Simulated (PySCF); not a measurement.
Cartesian coordinates in Å; atom numbers follow the order of the lines, from 1:
```xyz
23

Al    1.2449    0.0149    0.8712
C     0.9681   -0.0269    2.8045
H    -0.0911    0.1062    3.0811
H     1.5427    0.7593    3.3224
H     1.2948   -0.9911    3.2306
C     2.9965    0.0398    0.0079
H     2.9289   -0.0731   -1.0870
H     3.6434   -0.7731    0.3792
H     3.5318    0.9844    0.2048
O     0.1659    1.3467    0.1106
C    -0.8741    1.2404   -0.6078
C    -1.5095    2.5206   -1.0403
C    -1.4206   -0.0001   -0.9943
C    -0.8353   -1.2022   -0.6093
C    -1.5050   -2.5022   -1.0799
F    -1.5273   -2.5533   -2.4130
F    -2.7677   -2.5455   -0.6515
F    -0.8695   -3.5652   -0.6272
O     0.1990   -1.3522    0.0971
H    -0.7826    3.0921   -1.6385
H    -1.7326    3.1266   -0.1490
H    -2.4245    2.3660   -1.6238
H    -2.3190   -0.0226   -1.6095
```

All values are calculated (PySCF): geometry: PBE0-D3(BJ)/def2-SVP, GIAO B3LYP/pcSseg-1 (pcSseg-2 on Al) shieldings. Rapidly exchanging positions averaged, non-relativistic, no solvent, one conformer.

δ = σ(ref) − σ, references computed at the same level: $^{13}$C (σ = 179.24 ppm), $^{1}$H (σ = 31.38 ppm) against TMS; $^{27}$Al (σ = 571.15 ppm) vs [Al(H2O)6]3+; $^{17}$O (σ = 334.04 ppm) against H2O; $^{19}$F (σ = 171.94 ppm) vs CFCl3.

```tsv
atoms	nucleus	count	δ (ppm)
C15	$^{13}$C	1	?
C2/C6	$^{13}$C	2	?
H20/H21/H22	$^{1}$H	3	2.18
C13	$^{13}$C	1	102.6
F16/F17/F18	$^{19}$F	3	-89.0
C11	$^{13}$C	1	205.3
C12	$^{13}$C	1	?
C14	$^{13}$C	1	?
H3/H4/H5/H7/H8/H9	$^{1}$H	6	-0.67
O10	$^{17}$O	1	341.5
O19	$^{17}$O	1	304.4
H23	$^{1}$H	1	5.66
Al1	$^{27}$Al	1	171.0
```

**Question.** Complete the table.

**Answer.** 
- C14: 183.7 ppm, carbon bonded to 2 C, O
- C15: 125.6 ppm, carbon bonded to C, 3 F
- C12: 29.1 ppm, carbon bonded to C, 3 H
- C2/C6: -12.7 ppm, carbon bonded to Al, 3 H

Shifts are as computed, not scaled to solution data. Of 1328 compounds with measured shifts, 309 miss one by over three times the rms of a fit or turn the order of signals round; such compounds aren't used in these exercises. Signals without a measured value on file couldn't be tested in this way. The averaged F atoms aren't alike in the static structure (σ from 254 to 275 ppm); the average presumes fast exchange among these sites. Unscaled 19F shifts against computed CFCl3 carry errors that often reach 10 to 50 ppm. Unscaled 17O shifts of doubly bonded oxygen tend to come out too high, by tens of ppm or more. Experimental scales use liquid or dissolved standards, which lie at an offset from isolated H2O (liquid H2O: subtract about 36 ppm).

Cost: a run of the B3LYP/pcSseg-1 Al:pcSseg-2 NMR shielding calculation behind this (23 atoms in its input) took 48 s on 2 threads of Intel Xeon Platinum 8488C, with a peak memory of 2.8 GiB. The host was shared, so the time is rough.
